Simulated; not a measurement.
Results of a calculation; reference values are marked as such.
All-electron atom: Np V in [Xe] 4f14 5d10 5f3 6s1 6p6 6d1 (not the ground configuration).

Code: a radial shooting solver on a logarithmic mesh with Libxc functionals. Model: non-relativistic Kohn-Sham, PBEsol, spin-polarised, spherical densities, point nucleus; open shells are filled with parallel spins first (spin-orbit coupling, left out, can overturn this in heavy ions); relativity is left out, which matters for an element this heavy.

Energy parts (hartree):
| part | energy |
|---|---|
| total | -26326.1927 |
| kinetic | 26320.5693 |
| electron-nucleus | -62315.1354 |
| Hartree | 10104.5314 |
| exchange-correlation | -436.1579 |

Orbitals (lengths in bohr, moments of r in powers of bohr; r(max) is where P^2 peaks):
| orbital | occ. | eigenvalue (hartree) | r(max) | <r^2> |
|---|---|---|---|---|
| 1s up | 1 | -3776.148 | 0.01080 | 0.0003532 |
| 1s down | 1 | -3776.146 | 0.01080 | 0.0003532 |
| 2s up | 1 | -657.6215 | 0.05841 | 0.005420 |
| 2s down | 1 | -657.6177 | 0.05841 | 0.005420 |
| 2p up | 3 | -636.5679 | 0.04519 | 0.003978 |
| 2p down | 3 | -636.5650 | 0.04519 | 0.003978 |
| 3s up | 1 | -167.4589 | 0.1578 | 0.03261 |
| 3s down | 1 | -167.4400 | 0.1578 | 0.03261 |
| 3p up | 3 | -157.1305 | 0.1478 | 0.02973 |
| 3p down | 3 | -157.1129 | 0.1478 | 0.02973 |
| 3d up | 5 | -137.8171 | 0.1151 | 0.02247 |
| 3d down | 5 | -137.8034 | 0.1151 | 0.02247 |
| 4s up | 1 | -43.61635 | 0.3437 | 0.1462 |
| 4s down | 1 | -43.60591 | 0.3437 | 0.1462 |
| 4p up | 3 | -38.83487 | 0.3402 | 0.1466 |
| 4p down | 3 | -38.82386 | 0.3403 | 0.1465 |
| 4d up | 5 | -29.91264 | 0.3275 | 0.1452 |
| 4d down | 5 | -29.90003 | 0.3275 | 0.1451 |
| 4f up | 7 | -17.54190 | 0.2773 | 0.1361 |
| 4f down | 7 | -17.52457 | 0.2773 | 0.1360 |
| 5s up | 1 | -10.77576 | 0.7052 | 0.6140 |
| 5s down | 1 | -10.70608 | 0.7045 | 0.6118 |
| 5p up | 3 | -8.91188 | 0.7262 | 0.6684 |
| 5p down | 3 | -8.83820 | 0.7254 | 0.6656 |
| 5d up | 5 | -5.64621 | 0.7788 | 0.8274 |
| 5d down | 5 | -5.56321 | 0.7773 | 0.8224 |
| 5f up | 3 | -1.92662 | 0.9472 | 1.591 |
| 5f down | 0 | -1.82801 | 0.9418 | 1.596 |
| 6s up | 1 | -2.77736 | 1.481 | 2.798 |
| 6s down | 0 | -2.67711 | 1.485 | 2.835 |
| 6p up | 3 | -2.21231 | 1.601 | 3.362 |
| 6p down | 3 | -2.11986 | 1.610 | 3.430 |
| 6d up | 1 | -1.34771 | 1.959 | 5.341 |
| 6d down | 0 | -1.27752 | 1.983 | 5.561 |

The highest occupied level is 6d up at -36.673 eV. The configuration is held as typed, so some empty levels lie below it. Summed over all electrons, <r^2> = 51.80 bohr^2, which gives a Langevin (diamagnetic) susceptibility term of -41 x 10^-6 cm^3/mol. The spin density at the nucleus is 94.01 e/bohr^3 (1s 0.17, 2s -0.15, 3s -0.43, 4s 0.04, 5s -2.21, 6s 96.59).

Run time: the calculation behind this took 0.3 s on one thread (processor not recorded).
